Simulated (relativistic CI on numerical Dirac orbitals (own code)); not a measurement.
Level scheme of Ra XXXII

These numbers are calculated, not measured: Dirac-Coulomb-Breit CI, orbitals from a KLI potential per configuration, model QED (radiative potential, 1s self-energy scaled to tabulated hydrogen-like ionisation energies), unscaled Slater integrals (own radial code, finite nucleus).

CI space (outside the closed core [Ar] 3d10): 4s²4p⁶4d¹⁰4f¹¹, 4s²4p⁶4d¹⁰4f¹⁰5s, 4s²4p⁶4d⁹4f¹², 4s²4p⁶4d¹⁰4f⁹5s², 4s²4p⁶4d¹⁰4f¹⁰5p, 4s²4p⁶4d⁸4f¹³, 4s²4p⁵4d¹⁰4f¹², 4s²4p⁶4d¹⁰4f¹⁰5d, 4s4p⁶4d¹⁰4f¹², 4s²4p⁴4d¹⁰4f¹³, 4s²4p⁵4d⁹4f¹³, 4p⁶4d¹⁰4f¹³, 4s4p⁶4d⁹4f¹³, 4s4p⁶4d¹⁰4f¹¹5s, 4s4p⁵4d¹⁰4f¹³, 4s4p⁶4d¹⁰4f¹¹6s. Levels of other configurations are missing.

The lowest level is 4s²4p⁶4d¹⁰4f¹¹ ⁴I°15/2, with 87 % of that term; Hund's rules for 4s²4p⁶4d¹⁰4f¹¹ give ⁴I° with J = 15/2, in agreement.

| No. | Configuration | Term | J | E (eV) | % | Next component (%) | Lifetime (s) |
| --- | --- | --- | --- | --- | --- | --- | --- |
| 1 | 4s²4p⁶4d¹⁰4f¹¹ | ⁴I° | 15/2 | 0.000 | 87 | 13 ²K° |  |
| 2 | 4s²4p⁶4d¹⁰4f¹¹ | ²G° | 9/2 | 4.050 | 44 | 36 ⁴F° |  |
| 3 | 4s²4p⁶4d¹⁰4f¹¹ | ²H° | 11/2 | 5.201 | 55 | 28 ⁴G° | 1.22e+00 |
| 4 | 4s²4p⁶4d¹⁰4f¹¹ | ²P° | 3/2 | 6.334 | 37 | 32 ²D° |  |
| 5 | 4s²4p⁶4d¹⁰4f¹¹ | ⁴I° | 13/2 | 7.812 | 96 | 4 ²K° | 1.18e-04 |
| 6 | 4s²4p⁶4d¹⁰4f¹¹ | ²D° | 5/2 | 10.425 | 54 | 29 ⁴F° | 1.32e-02 |
| 7 | 4s²4p⁶4d¹⁰4f¹¹ | ²H° | 9/2 | 11.316 | 35 | 34 ⁴F° | 2.03e-04 |
| 8 | 4s²4p⁶4d¹⁰4f¹¹ | ⁴F° | 7/2 | 12.303 | 63 | 22 ²F° | 4.39e-04 |
| 9 | 4s²4p⁶4d¹⁰4f¹¹ | ⁴G° | 11/2 | 12.416 | 49 | 40 ⁴I° | 2.72e-04 |
| 10 | 4s²4p⁶4d¹⁰4f¹¹ | ²G° | 7/2 | 13.156 | 42 | 21 ⁴G° | 2.18e-04 |
| 11 | 4s²4p⁶4d¹⁰4f¹¹ | ⁴S° | 3/2 | 13.301 | 48 | 26 ⁴F° | 2.25e-04 |
| 12 | 4s²4p⁶4d¹⁰4f¹¹ | ²K° | 15/2 | 14.132 | 72 | 15 ²L° | 1.67e-04 |
| 13 | 4s²4p⁶4d¹⁰4f¹¹ | ⁴G° | 9/2 | 15.026 | 65 | 17 ⁴F° | 1.51e-04 |
| 14 | 4s²4p⁶4d¹⁰4f¹¹ | ²D° | 5/2 | 16.346 | 45 | 26 ⁴F° | 3.21e-04 |
| 15 | 4s²4p⁶4d¹⁰4f¹¹ | ²P° | 1/2 | 16.785 | 84 | 16 ⁴D° | 2.15e-04 |
| 16 | 4s²4p⁶4d¹⁰4f¹¹ | ²I° | 13/2 | 17.607 | 51 | 49 ²K° | 6.89e-04 |
| 17 | 4s²4p⁶4d¹⁰4f¹¹ | ²H° | 11/2 | 17.862 | 52 | 37 ⁴I° | 8.21e-05 |
| 18 | 4s²4p⁶4d¹⁰4f¹¹ | ⁴D° | 3/2 | 18.542 | 30 | 28 ²D° | 1.50e-04 |
| 19 | 4s²4p⁶4d¹⁰4f¹¹ | ⁴G° | 5/2 | 18.940 | 44 | 24 ²F° | 2.14e-04 |
| 20 | 4s²4p⁶4d¹⁰4f¹¹ | ⁴D° | 7/2 | 19.068 | 72 | 11 ²G° | 2.88e-04 |
| 21 | 4s²4p⁶4d¹⁰4f¹¹ | ²I° | 11/2 | 19.110 | 48 | 29 ²H° | 1.46e-04 |
| 22 | 4s²4p⁶4d¹⁰4f¹¹ | ²L° | 17/2 | 19.611 | 100 |  | 2.37e-03 |
| 23 | 4s²4p⁶4d¹⁰4f¹¹ | ⁴I° | 9/2 | 19.749 | 44 | 23 ⁴G° | 9.10e-05 |
| 24 | 4s²4p⁶4d¹⁰4f¹¹ | ²G° | 7/2 | 22.793 | 48 | 41 ⁴G° | 1.29e-04 |
| 25 | 4s²4p⁶4d¹⁰4f¹¹ | ²H° | 9/2 | 22.983 | 77 | 22 ²G° | 3.70e-04 |
| 26 | 4s²4p⁶4d¹⁰4f¹¹ | ²D° | 5/2 | 23.123 | 43 | 36 ⁴F° | 7.93e-05 |
| 27 | 4s²4p⁶4d¹⁰4f¹¹ | ²P° | 3/2 | 23.761 | 27 | 25 ⁴D° | 8.44e-05 |
| 28 | 4s²4p⁶4d¹⁰4f¹¹ | ²I° | 13/2 | 24.599 | 49 | 48 ²K° | 1.24e-04 |
| 29 | 4s²4p⁶4d¹⁰4f¹¹ | ²D° | 3/2 | 26.842 | 40 | 24 ⁴D° | 9.59e-05 |
| 30 | 4s²4p⁶4d¹⁰4f¹¹ | ²L° | 15/2 | 27.304 | 84 | 15 ²K° | 1.20e-04 |
| 31 | 4s²4p⁶4d¹⁰4f¹¹ | ⁴D° | 5/2 | 27.702 | 44 | 25 ²D° | 7.54e-05 |
| 32 | 4s²4p⁶4d¹⁰4f¹¹ | ²F° | 7/2 | 27.960 | 34 | 29 ²G° | 5.19e-05 |
| 33 | 4s²4p⁶4d¹⁰4f¹¹ | ⁴D° | 1/2 | 27.985 | 84 | 16 ²P° | 1.04e-04 |
| 34 | 4s²4p⁶4d¹⁰4f¹¹ | ²H° | 9/2 | 28.615 | 47 | 23 ²G° | 5.16e-05 |
| 35 | 4s²4p⁶4d¹⁰4f¹¹ | ²H° | 11/2 | 28.704 | 53 | 43 ²I° | 1.16e-04 |
| 36 | 4s²4p⁶4d¹⁰4f¹¹ | ²G° | 7/2 | 28.861 | 59 | 37 ²F° | 1.62e-04 |
| 37 | 4s²4p⁶4d¹⁰4f¹¹ | ²F° | 5/2 | 34.219 | 77 | 14 ²D° | 1.44e-04 |
| 38 | 4s²4p⁶4d¹⁰4f¹¹ | ²G° | 9/2 | 34.540 | 80 | 17 ²H° | 9.70e-05 |
| 39 | 4s²4p⁶4d¹⁰4f¹¹ | ²D° | 3/2 | 35.315 | 60 | 20 ⁴D° | 4.67e-05 |
| 40 | 4s²4p⁶4d¹⁰4f¹¹ | ²F° | 5/2 | 41.610 | 80 | 8 ⁴G° | 3.20e-05 |
| 41 | 4s²4p⁶4d¹⁰4f¹¹ | ²F° | 7/2 | 44.205 | 89 | 8 ²G° | 5.69e-05 |
| 42 | 4f¹⁰(5I)5s | ⁶I | 17/2 | 153.641 | 71 | 25 ⁴K | 5.53e-05 |
| 43 | 4f¹⁰(5I)5s | ⁴I | 15/2 | 156.001 | 43 | 23 ⁶I | 2.83e-06 |
| 44 | 4f¹⁰(3G)5s | ⁴G | 11/2 | 159.733 | 45 | 29 ⁶F | 8.23e-07 |
| 45 | 4f¹⁰(3G)5s | ²G | 9/2 | 161.195 | 26 | 18 ⁴G | 1.10e-06 |
| 46 | 4f¹⁰(3P)5s | ⁴P | 5/2 | 161.210 | 27 | 23 ⁴D | 1.05e-06 |
| 47 | 4f¹⁰(5I)5s | ⁶I | 13/2 | 161.604 | 42 | 32 ⁴H | 8.69e-06 |
| 48 | 4f¹⁰(5I)5s | ⁶I | 15/2 | 161.928 | 63 | 22 ⁴I | 7.86e-06 |
| 49 | 4f¹⁰(1D)5s | ²D | 3/2 | 161.996 | 31 | 20 ⁴D | 5.09e-07 |
| 50 | 4f¹⁰(5I)5s | ⁶I | 11/2 | 163.173 | 27 | 21 ²H | 1.72e-06 |
| 51 | 4f¹⁰(5I)5s | ⁴I | 13/2 | 163.538 | 43 | 17 ⁶I | 8.57e-06 |
| 52 | 4f¹⁰(3F)5s | ⁴F | 9/2 | 163.896 | 43 | 36 ⁶F | 1.58e-06 |
| 53 | 4f¹⁰(3H)5s | ⁴H | 7/2 | 164.945 | 22 | 17 ²G | 1.42e-06 |
| 54 | 4f¹⁰(3F)5s | ⁴F | 9/2 | 165.224 | 32 | 22 ²G | 7.90e-07 |
| 55 | 4f¹⁰(3K)5s | ⁴K | 17/2 | 165.670 | 33 | 24 ⁶I | 1.33e-05 |
| 56 | 4f¹⁰(3F)5s | ⁴F | 7/2 | 165.720 | 23 | 21 ²F | 7.32e-07 |
| 57 | 4f¹⁰(5I)5s | ⁴I | 15/2 | 166.895 | 27 | 24 ²L | 1.87e-06 |
| 58 | 4f¹⁰(5F)5s | ⁶F | 11/2 | 166.909 | 38 | 16 ²H | 4.05e-06 |
| 59 | 4f¹⁰(5S)5s | ⁶S | 5/2 | 167.017 | 40 | 14 ⁶F | 2.28e-06 |
| 60 | 4f¹⁰(5G)5s | ⁶G | 13/2 | 167.326 | 50 | 23 ⁴I | 1.61e-05 |
| 61 | 4f¹⁰(5I)5s | ⁶I | 9/2 | 167.590 | 30 | 22 ⁴F | 2.50e-06 |
| 62 | 4f¹⁰(5F)5s | ⁶F | 7/2 | 167.965 | 28 | 17 ⁴G | 9.53e-07 |
| 63 | 4f¹⁰(3G)5s | ⁴G | 9/2 | 168.157 | 22 | 16 ⁶F | 9.91e-07 |
| 64 | 4f¹⁰(1D)5s | ²D | 3/2 | 168.508 | 20 | 17 ⁴D | 7.55e-07 |
| 65 | 4f¹⁰(3D)5s | ⁴D | 1/2 | 168.573 | 48 | 40 ⁶F | 7.22e-07 |
| 66 | 4f¹⁰(3L)5s | ⁴L | 19/2 | 168.873 | 82 | 16 ⁴M | 1.71e-05 |
| 67 | 4f¹⁰(5G)5s | ⁶G | 11/2 | 168.934 | 46 | 24 ⁴I | 4.23e-06 |
| 68 | 4f¹⁰(5F)5s | ⁴F | 7/2 | 169.253 | 36 | 18 ⁴D | 1.59e-06 |
| 69 | 4f¹⁰(5G)5s | ⁴G | 11/2 | 169.604 | 43 | 21 ⁶I | 4.02e-06 |
| 70 | 4f¹⁰(5F)5s | ⁴F | 5/2 | 169.818 | 41 | 23 ²D | 1.52e-06 |

Energies count from the lowest computed level; ° marks odd parity; lifetimes are radiative, by E1, M1, E2, M2 decay to levels of this space only; some are left blank where a channel outside the calculation adds to the decay or the decay crosses a small, uncertain gap. Percentages are summed over parent terms; the parents shown are those of the largest component, closed shells are left out there.

The mean weight of the leading LS term, summed over parents, in these 70 levels is 50 %, and that of the leading jj configuration (from the same eigenvectors) 82 %, so jj coupling describes them better and the LS labels are nominal.

At this charge energies of transitions that change n are usually good to better than 1 %, and those within a shell (Δn = 0) to a few per cent. Terms inside the open d or f shell come out 10 to 20 % too wide with unscaled integrals.

LS names give the leading component of a level, which can be under half, so a name can repeat, a term be missing and a line seem to break the LS rules.

The calculation behind this took 1.6 s of wall time on one thread (processor not recorded).
